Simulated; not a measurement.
Program: an electronic-structure code. Geometries: PBE0-D4/def2-TZVP. ΔE: electronic, gas phase. CBS: MP2 limit from def2 TZ/QZ plus the TZ coupled-cluster correction, frozen cores. This one scheme is used for every species. DFT in def2-TZVPP. B3LYP here is the variant with VWN-RPA as its local correlation; programs differ in this. Each species was taken in one conformer, which may not be the lowest.

Consider the cleavage of the Si–Al bond: `[F][AlH][SiH2]Cl` + `CN[SiH2]F` → `CN([SiH2]F)[SiH2]Cl` + `[F][AlH2]`.

`[F][AlH][SiH2]Cl`:

```xyz
7

F    -1.182    1.736    1.613
Al    0.152    0.925    1.074
Si   -0.218   -0.643   -0.779
Cl    1.603   -1.521   -1.239
H     1.528    1.224    1.788
H    -1.166   -1.739   -0.442
H    -0.717    0.017   -2.015
```

`CN[SiH2]F`:

```xyz
10

C     0.384    1.339   -0.205
N     0.249   -0.056   -0.571
Si   -0.525   -1.244    0.354
F     0.317   -1.768    1.618
H     1.359    1.571    0.239
H     0.237    1.991   -1.071
H    -0.381    1.599    0.530
H     0.867   -0.346   -1.311
H    -0.745   -2.424   -0.511
H    -1.761   -0.662    0.928
```

`CN([SiH2]F)[SiH2]Cl`:

```xyz
13

C    -0.536    1.422   -0.008
N     0.001    0.056    0.021
Si    1.581   -0.198    0.626
F     1.621   -0.161    2.226
Si   -1.032   -1.205   -0.517
Cl   -1.373   -1.055   -2.544
H     0.262    2.150    0.152
H    -1.291    1.574    0.769
H    -0.988    1.642   -0.979
H     2.042   -1.537    0.205
H     2.458    0.909    0.182
H    -2.366   -1.096    0.115
H    -0.378   -2.502   -0.246
```

`[F][AlH2]`:

Cartesian coordinates in Å:
```
F 1.445 -0.568 0.363
Al -0.050 0.020 -0.012
H -0.213 0.712 -1.419
H -1.182 -0.164 1.068
```

```tsv
level	ΔE (kJ/mol)	difference from CCSD(T)/CBS
PBE-D4	-46.9	21.2
PBE0-D4	-52.6	15.5
B3LYP-D4	-64.8	3.3
ωB97X-V	-64.1	4.0
B2PLYP	-64.1	4.0
PBE	-39.1	29.0
r2SCAN	-59.2	8.9
PBE0	-45.8	22.3
B3LYP	-52.5	15.6
SCS-MP2/def2-TZVPP	-77.2	-9.1
CCSD/def2-TZVPP	-67.7	0.4
HF/def2-QZVPP	-67.9	0.2
MP2/def2-QZVPP	-79.9	-11.8
SCS-MP2/def2-QZVPP	-77.0	-8.9
HF/CBS(def2)	-68.1	0.0
MP2/CBS(def2)	-79.0	-10.9
CCSD(T)/CBS	-68.1	0
```

Largest T1 diagnostic among the species: 0.012.

From PBE to PBE0 (25 % exact exchange), in def2-TZVPP and without D4, ΔE moves by −6.6 kJ/mol. The D4 term adds −12.3 kJ/mol with B3LYP and −6.9 kJ/mol with PBE0; it sums over pairs of atoms, weighted by their polarisabilities, and B3LYP, whose exchange is more repulsive, gets the larger term.

CCSD(T)/CBS has its own doubt, a few kJ/mol and more with outer-core shells, so smaller differences from it don't rank the levels.

Wall times of runs on species here (4 to 13 atoms): PBE-D4/def2-TZVPP single point (4 runs), 0.4 to 6 s each on 2 to 4 threads, plus one NVIDIA H100 GPU for one of the runs; B3LYP-D4/def2-TZVPP single point (4 runs), 0.45 to 8 s each on 2 to 4 threads, plus one NVIDIA H100 GPU for one of the runs; MP2/def2-QZVPP single point (3 runs), 8 to 23 s each on 2 threads, plus one NVIDIA H100 GPU for one of the runs; PBE0-D4/def2-TZVP vibrational analysis (3 runs), 3 s to 3.2 min each on 2 to 4 threads. They ran on various AMD EPYC, Arm Neoverse and Intel Xeon processors (where recorded). Some hosts and some GPUs were shared, so the times are rough. The program was a development build.
